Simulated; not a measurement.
Relaxation of C2H4BN (8 atoms, charge 0, multiplicity 1), to a largest force component of 0.02 eV/Å in at most 50 steps.

Level of theory: RKS PBE0/STO-3G.

```xyz
8
Properties=species:S:1:pos:R:3
B -0.705 1.225 -0.476
N 0.189 0.168 -0.595
C 0.432 -0.772 0.333
C 0.641 -1.614 1.160
H -0.803 1.963 -1.380
H -1.324 1.342 0.509
H -1.440 2.106 -0.248
H 0.829 -2.346 1.884
```

Problem. Where does it end, and by what steps?

Solution. It converged. The force dipped under the threshold on the way, but the program's further checks kept it going. Limits of this set-up: minimal basis. After 29 steps the energy has fallen by 4.098 eV; H7 moved furthest, 1.98 Å. Parted: B1–H6, B1–H7. Joined: H6–H7.

| step | energy less start (eV) | largest force component (eV/Å) | accepted |
| --- | --- | --- | --- |
| 0 | 0.0000 | 4.561 | yes |
| 2 | -0.7605 | 2.658 | yes |
| 4 | -1.5962 | 2.608 | yes |
| 6 | -2.5825 | 4.212 | yes |
| 8 | -3.4500 | 2.834 | yes |
| 10 | -3.7555 | 2.606 | yes |
| 12 | -4.0390 | 0.440 | yes |
| 14 | -4.0923 | 0.075 | yes |
| 16 | -4.0943 | 0.120 | yes |
| 18 | -4.0951 | 0.014 | yes |
| 20 | -4.0953 | 0.035 | yes |
| 22 | -4.0955 | 0.016 | yes |
| 24 | -4.0956 | 0.037 | yes |
| 26 | -4.0958 | 0.123 | yes |
| 28 | -4.0968 | 0.159 | yes |
| 29 | -4.0983 | 0.008 | yes |

```xyz
8
Properties=species:S:1:pos:R:3
B -0.125 0.929 -1.583
N 0.162 0.091 -0.718
C 0.476 -0.820 0.222
C 0.757 -1.636 1.064
H -0.393 1.711 -2.390
H -2.021 1.804 1.151
H -2.047 2.357 1.624
H 1.009 -2.365 1.815
```

Time of the run: 18 s on 1 thread of Intel(R) Xeon(R) 6975P-C (Granite Rapids) (shared host), peak memory 0.13 GiB.
